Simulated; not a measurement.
Np35+, 58 electrons, occupied as [Kr] 4d10 4f12 (the NIST ground configuration).

Calculated with a radial shooting solver on a logarithmic mesh with Libxc functionals: non-relativistic Kohn-Sham, LDA (Slater exchange, Perdew-Wang correlation), spin-unpolarised, spherical densities, point nucleus; relativity is left out, which matters for an element this heavy.

Energy parts (hartree):
| part | energy |
|---|---|
| total | -25721.5206 |
| kinetic | 25716.0456 |
| electron-nucleus | -58511.4568 |
| Hartree | 7461.2979 |
| exchange-correlation | -387.4073 |

Orbitals (lengths in bohr, moments of r in powers of bohr; r(max) is where P^2 peaks):
orbital  occ.  eigenvalue (hartree)      <r^2>  <1/r>   r(max)
1s          2             -3815.580  0.0003534  92.40  0.01080
2s          2             -697.5823   0.005418  21.93  0.05841
2p          6             -676.7573   0.003975  21.98  0.04518
3s          2             -206.4921    0.03244  8.663   0.1576
3p          6             -196.2852    0.02955  8.631   0.1475
3d         10             -177.2026    0.02230  8.583   0.1148
4s          2             -80.36781     0.1395  4.023   0.3396
4p          6             -75.61392     0.1388  3.958   0.3355
4d         10             -66.77324     0.1345  3.829   0.3212
4f         12             -54.64933     0.1187  3.632   0.2681

The highest occupied level is 4f at -1487.1 eV. For comparison, the ionisation energy in NIST's Atomic Spectra Database is 1430 eV (theoretical). In exact Kohn-Sham theory the highest level is minus the ionisation energy; the functional's error, spin-orbit coupling or QED terms that a run lacks, the filling of open shells and the uncertainty of a tabulated value can all part the two. The electron density at the nucleus is 5.793e+05 e/bohr^3. Virial ratio -V/T = 2.00021. Summed over all electrons, <r^2> = 4.381 bohr^2, which gives a Langevin (diamagnetic) susceptibility term of -3.47 x 10^-6 cm^3/mol. The density falls to 0.001 e/bohr^3 at r = 1.06 bohr.

Beside tabulated values, note that spin-unpolarised runs miss the spin-polarisation part of the exchange energy of open shells.

Run time: the run behind this took 0.07 s of wall time on one thread (processor not recorded).
